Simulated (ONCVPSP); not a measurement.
## neptunium: ONCV pseudisation with LDA (Perdew-Wang 92), fully relativistic reference atom.

```
Element                 : neptunium
Generator               : ONCVPSP 4.0.1
Type                    : optimised norm-conserving Vanderbilt (ONCV)
Functional              : LDA (Perdew-Wang 92)
Relativity              : fully relativistic
Frozen core             : [Xe] 4f14 5d10
Valence charge          : 15
Reference configuration : 5f4 6s2 6p6 6d1 7s2
Partial waves           : 6s+7s: rc 2.50 bohr, ncon 3, nbas 6, qcut 5.6 1/bohr, 2 projectors; 6p: rc 2.95 bohr, ncon 4, nbas 7, qcut 4.9 1/bohr, 1 projector; 6d: rc 3.60 bohr, ncon 3, nbas 7, qcut 4.7 1/bohr, 2 projectors, debl 0.7 Ha; 5f: rc 1.45 bohr, ncon 5, nbas 9, qcut 14.3 1/bohr, 2 projectors, debl 0.4 Ha
Local potential         : polynomial inside 1.30 bohr (lpopt 5, dvloc0 2 Ha)
Core correction         : Teter function, fcfact 3.25, rcfact 1.6
```

Open shells are filled in proportion to 2j + 1.

All-electron outer shells of the reference configuration (LDA (PZ), scalar-relativistic, ld1.x):

```
shell  level (eV)  outermost node (bohr)  outermost maximum (bohr)
   5d     -104.67                   0.42                      0.78
   6s      -50.18                   0.76                      1.31
   6p      -24.13                   0.87                      1.58
   7s       -4.48                   1.71                      3.38
   5f       -4.41                   0.43                      1.02
   6d       -2.42                   1.05                      2.38
```

Does the generator finish with these settings?

Yes, a potential is produced and its reference levels are reproduced.

Estimate the cutoffs (Ha) at which the residual kinetic energy of the hardest occupied pseudo-wave falls to 1 and 0.1 mHa per electron.

59 Ha and 69 Ha.

What does a ghost test show?

Ghosts flagged at negative energy: s at -68.2 eV, p3/2 at -24.5 eV, p1/2 at -6.2 eV; GHOST(+) flagged for d3/2 at 94.7 eV. A true bound ghost makes a file unfit for plane-wave use.

Which valence shell sets the plane-wave cutoff?

5f: 59 Ha for 1 mHa per electron, against 10 Ha for 6s.

Its largest configuration-test error is -25 meV (5f4 6s2 6p6 6d1 7s0). 2 of 4 tests not solved or not reliable.

Time and hardware: the ONCVPSP run behind this took 7 s on one thread (processor not recorded).
